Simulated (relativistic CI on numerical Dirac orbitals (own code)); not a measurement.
# Energy levels of Pa48+

Calculated at this level of theory: Dirac-Coulomb-Breit CI, separate exchange-only KLI orbitals for each configuration, model QED (radiative potential, 1s self-energy scaled to tabulated hydrogen-like ionisation energies), unscaled Slater integrals (own radial code, finite nucleus).

CI space (outside the closed core [Ar] 3d10): 4s2 4p6 4d7, 4s2 4p6 4d6 4f, 4s2 4p5 4d8, 4s2 4p5 4d7 4f, 4s 4p6 4d8, 4s 4p6 4d7 4f, 4s2 4p6 4d6 5s, 4s2 4p6 4d5 4f 5s, 4s2 4p6 4d6 5p, 4s2 4p5 4d7 5s, 4s2 4p6 4d6 5f, 4p6 4d8 4f, 4s2 4p6 4d5 5s 5p, 4s 4p6 4d7 5s, 4s2 4p6 4d6 6s, 4p6 4d9, 4p5 4d10, 4p5 4d9 4f, 4s2 4p6 4d5 5s2, 4s2 4p6 4d4 4f 5s2, 4s2 4p5 4d5 4f 5s2, 4s 4p6 4d5 4f 5s2, 4p6 4d8 5s, 4p5 4d9 5s, 4p5 4d8 4f 5s, 4p6 4d7 5s2, 4p6 4d6 4f 5s2, 4p5 4d8 5s2, 4p5 4d7 4f 5s2. Double excitations out of closed p, d and f shells are left out; levels of such configurations are missing from the list, as are those of other unlisted configurations, and high levels can miss mixing partners.

The lowest level is 4s2 4p6 4d7 4F_9/2, with 55 % of that term; Hund's rules for 4s2 4p6 4d7 give 4F with J = 9/2, in agreement.

```tsv
No.	Configuration	Term	J	E (cm⁻¹)	%	Landé g	Lifetime (s)
1	4s2 4p6 4d7	4F	9/2	0	55	1.214	
2	4s2 4p6 4d7	2P	3/2	57079	49	1.208	
3	4s2 4p6 4d7	2D	5/2	95177	51	1.214	1.49e-01
4	4s2 4p6 4d7	4F	7/2	410119	83	1.176	5.64e-07
5	4s2 4p6 4d7	4F	9/2	440203	38	1.114	9.86e-07
6	4s2 4p6 4d7	4P	3/2	455641	37	1.038	6.29e-07
7	4s2 4p6 4d7	4P	5/2	464142	57	1.376	1.08e-06
8	4s2 4p6 4d7	2P	1/2	470880	50	1.653	8.38e-07
9	4s2 4p6 4d7	2H	11/2	477353	99	1.084	1.14e-05
10	4s2 4p6 4d7	2F	7/2	510159	58	1.039	4.66e-06
11	4s2 4p6 4d7	2F	5/2	526693	58	1.010	2.36e-06
12	4s2 4p6 4d7	2D	3/2	615242	88	0.808	1.54e-06
13	4s2 4p6 4d7	4F	5/2	854394	66	1.088	3.06e-07
14	4s2 4p6 4d7	4P	3/2	871551	37	1.143	3.72e-07
15	4s2 4p6 4d7	2H	9/2	894051	56	1.003	5.78e-07
16	4s2 4p6 4d7	4P	1/2	898203	50	1.670	4.85e-07
17	4s2 4p6 4d7	2G	7/2	906406	45	1.033	5.73e-07
18	4s2 4p6 4d7	2D	5/2	1019143	67	1.164	4.55e-07
19	4s2 4p6 4d7	2D	3/2	1330882	51	0.832	2.26e-07
20	4s2 4p6 4d6 4f	4G°	9/2	2209608	21	1.097	6.42e-10
21	4s2 4p6 4d6 4f	4F°	7/2	2232773	19	1.171	6.22e-10
22	4s2 4p6 4d6 4f	4H°	11/2	2237989	22	1.137	3.25e-09
23	4s2 4p6 4d6 4f	4D°	5/2	2252816	19	1.217	1.25e-09
24	4s2 4p6 4d6 4f	4D°	1/2	2259265	52	0.388	1.56e-09
25	4s2 4p6 4d6 4f	4D°	3/2	2261001	28	1.047	2.11e-09
26	4s2 4p6 4d6 4f	4F°	5/2	2278224	22	1.044	8.23e-10
27	4s2 4p6 4d6 4f	4P°	3/2	2280871	17	1.401	4.88e-10
28	4s2 4p6 4d6 4f	4H°	13/2	2281158	21	1.110	4.83e-07
29	4s2 4p6 4d6 4f	2G°	9/2	2301650	20	1.087	3.03e-09
30	4s2 4p6 4d6 4f	4F°	7/2	2314866	21	1.070	1.29e-09
```

Energies count from the lowest computed level; ° marks odd parity; lifetimes are radiative, by E1, M1, E2, M2, E3 decay to levels of this space only; some are left blank where a channel outside the calculation adds to the decay or the decay crosses a small, uncertain gap.

The mean weight of the leading LS term, summed over parents, in these 30 levels is 45 %, and that of the leading jj configuration (from the same eigenvectors) 96 %, so jj coupling describes them better and the LS labels are nominal.

At this charge energies of transitions that change n are usually good to better than 1 %, and those within a shell (Δn = 0) to a few per cent.

LS names give the leading component of a level, which can be under half, so a name can repeat, a term be missing and a line seem to break the LS rules.

Run time: the run behind this needed 16 s on one thread of AMD EPYC 7R43 (Zen 3). The host was shared, so the time is rough.
